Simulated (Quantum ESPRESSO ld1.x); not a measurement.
All-electron atom: Cm2+ in [Rn] 5f8 (the NIST ground configuration). All-electron calculation, scalar-relativistic Kohn-Sham, LDA (Slater exchange, Perdew-Wang correlation), spin-polarised, spherical densities, point nucleus; open shells are filled with parallel spins first. Program: ld1.x of Quantum ESPRESSO 7.5.

Unscreened Slater integrals over Kohn-Sham orbitals (hartree). They are taken over the spin-up orbitals.

integral,value
"F0(5f,5f)",0.73039
"F2(5f,5f)",0.35702
"F4(5f,5f)",0.23108
"F6(5f,5f)",0.16892
"F0(5f,6p)",0.59473
"F2(5f,6p)",0.26579
"G2(5f,6p)",0.18251
"G4(5f,6p)",0.13299
"F0(5f,6s)",0.68797
"G3(5f,6s)",0.22076
"F0(5f,5d)",0.86837
"F2(5f,5d)",0.40467
"F4(5f,5d)",0.25902
"G1(5f,5d)",0.47731
"G3(5f,5d)",0.29427
"G5(5f,5d)",0.20978
"F0(6p,6p)",0.53270
"F2(6p,6p)",0.29068
"F0(6p,6s)",0.58531
"G1(6p,6s)",0.35883
"F0(6p,5d)",0.65299
"F2(6p,5d)",0.21281
"G1(6p,5d)",0.061101
"G3(6p,5d)",0.058408
"F0(6s,6s)",0.66556
"F0(6s,5d)",0.78462
"G2(6s,5d)",0.13546
"F0(5d,5d)",1.1127
"F2(5d,5d)",0.58845
"F4(5d,5d)",0.40110

Derived for the open shells (J is the average intra-shell exchange parameter used in DFT+U). 5f: F4/F2 = 0.647, F6/F2 = 0.473, J = (286 F2 + 195 F4 + 250 F6)/6435 = 0.02943 hartree.

Run time: the calculation behind this took 1.1 s of wall time on one thread (processor not recorded).
